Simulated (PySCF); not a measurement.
HF3Ge (SMILES [F][GeH]([F])[F]), singlet, at a GFN2-xTB geometry.

Input for PySCF:
```python
from pyscf import gto, scf, dft, tdscf

mol = gto.Mole()
mol.atom = '''
    Ge    0.08923464   -0.09490865    0.25449270
    F    -0.99278201    1.21191274    0.34616306
    F     1.34100333    0.45414224   -0.75474655
    F    -0.72655631   -1.26366345   -0.67040889
    H     0.54950651   -0.58444704    1.56716496
'''
mol.basis = '6-31g'
mol.verbose = 4
mol.build()

mf = dft.RKS(mol)
mf.xc = 'pbe'
mf.kernel()
td = mf.TDA()
td.nstates = 5
td.kernel()
td.analyze()
```

Question: Estimate the HOMO energy that PySCF with PBE/6-31G, TDA returns for this input.

Answer: -9.40 eV

Question: What dipole moment does PBE/6-31G, TDA give?

Answer: 3.05 D

Question: What is the computed nuclear repulsion energy (PBE/6-31G, TDA)?

Answer: 333.7494 Eh

Question: What HOMO-LUMO gap does PBE/6-31G, TDA give?

Answer: 7.79 eV

Question: Estimate the total energy that PBE/6-31G, TDA returns for this input.

Answer: -2376.2092 Eh

Question: Predict the number of basis functions from PBE/6-31G, TDA.

Answer: 56
